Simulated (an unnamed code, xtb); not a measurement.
One start, two levels: H5O2Si2 (charge -1), drawn as O[SiH2]O[SiH2-].

```xyz
9

O     -0.5404    -0.4137    -1.1672
Si     0.1598    -0.5331     0.3997
O      0.2928    -2.1879     0.8332
Si    -0.6334     1.2686    -1.5139
H      1.5030     0.0698     0.4016
H     -0.6899     0.1519     1.3878
H      0.6993    -2.1768     1.7361
H     -1.5015     1.9520    -0.5414
H      0.7102     1.8692    -1.5361
```
Charge -1, spin multiplicity 1.

With GFN2-xTB in xtb 6.7.1 the first stationary point (minimum) lies 23.8 kcal/mol below the start; the intended bonds are there; point group Cs.

**Question.** What does PBE0/def2-TZVPD, restricted (unnamed code) give from the same start?

**Answer.** The same connectivity: the first stationary point (saddle of order 2, 127i, 50i cm⁻¹; Cs, probably held by the symmetry of the start) lies 21.5 kcal/mol below the start; after following the imaginary mode down by a further 2.51 kcal/mol, the intended bonds are there; point group C1.
Bond lengths (Å): O1–Si2 1.605, O1–Si4 1.780, Si2–O3 1.674, Si2–H5 1.495, Si2–H6 1.493, O3–H7 0.959, Si4–H8 1.557, Si4–H9 1.551; angles (°): Si2–O1–Si4 123.9, O1–Si2–O3 108.5, O1–Si2–H5 112.9, O1–Si2–H6 114.8, O3–Si2–H5 107.7, O3–Si2–H6 104.4, H5–Si2–H6 108.1, Si2–O3–H7 110.7, O1–Si4–H8 96.9, O1–Si4–H9 97.9, H8–Si4–H9 91.7. PBE0: Another start of this set ends 18.0 kcal/mol lower at this level ([O-][SiH2]O[SiH3]; Cs). Bonds are judged by distance (1.2 times the sum of covalent radii, 1.32 for bridging hydrogen, 1.5 where pieces are held stiffly; atoms across a flat four-ring of two O, N, S or halogen bridges, and doubly bridged s-block atoms, are not joined).
